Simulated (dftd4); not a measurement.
C₆H₁₃N₂ (SMILES CC(=[N])NC(C)(C)C), doublet, geometry from GFN2-xTB; D4 for tpss in dftd4.

Here is a job for dftd4.
```
$ dftd4 mol.xyz --func tpss --charge 0 --json dftd4.json --noedisp

# file mol.xyz
21

C      2.74228400    -0.34274809     0.39469319
C      1.42094288     0.23889713    -0.09145925
N      1.38617330     1.37608805    -0.59202914
N      0.36891448    -0.63959916     0.04165375
C     -1.01527773    -0.18061702     0.00783513
C     -1.18264190     0.73816007    -1.19637824
C     -1.35058931     0.57847436     1.29951791
C     -1.90455810    -1.41992406    -0.12405630
H      2.69489381    -0.49942027     1.47126729
H      3.55140223     0.34454793     0.16733843
H      2.91918510    -1.29278391    -0.10538519
H      0.53398216    -1.42442836     0.65574547
H     -2.11792224     1.28705894    -1.15101109
H     -0.33568887     1.44948106    -1.17643746
H     -1.12621123     0.17753153    -2.12563161
H     -2.39013501     0.89463855     1.29794974
H     -0.71721908     1.45918993     1.37953714
H     -1.18269689    -0.05333864     2.17055945
H     -1.61676228    -1.99714300    -0.99938795
H     -2.94349323    -1.12052661    -0.22936580
H     -1.81590816    -2.05368365     0.75653466
```

Output, abridged:

```
                    ____  _____ _____     ____  _  _
      -------------|  _ \|  ___|_   _|---|  _ \| || |------------
     |             | | | | |_    | | ___ | | | | || |_           |
     |             | |_| |  _|   | ||___|| |_| |__   _|          |
     |             |____/|_|     |_|     |____/   |_|            |
     |             ===================================           |
     |            E. Caldeweyher, S. Ehlert & S. Grimme          |
     |          Mulliken Center for Theoretical Chemistry        |
     |                    University of Bonn                     |
      -----------------------------------------------------------

Rational (Becke-Johnson) damping: tpss-D4-ATM
---------------------
  s6         1.0000
  s8         1.7660
  s9         1.0000
  a1         0.4282
  a2         4.5426
 alp        16.0000
--------------------

Dispersion energy:      -2.5429840778019E-02 Eh

[Info] JSON dump of results written to 'dftd4.json'
```
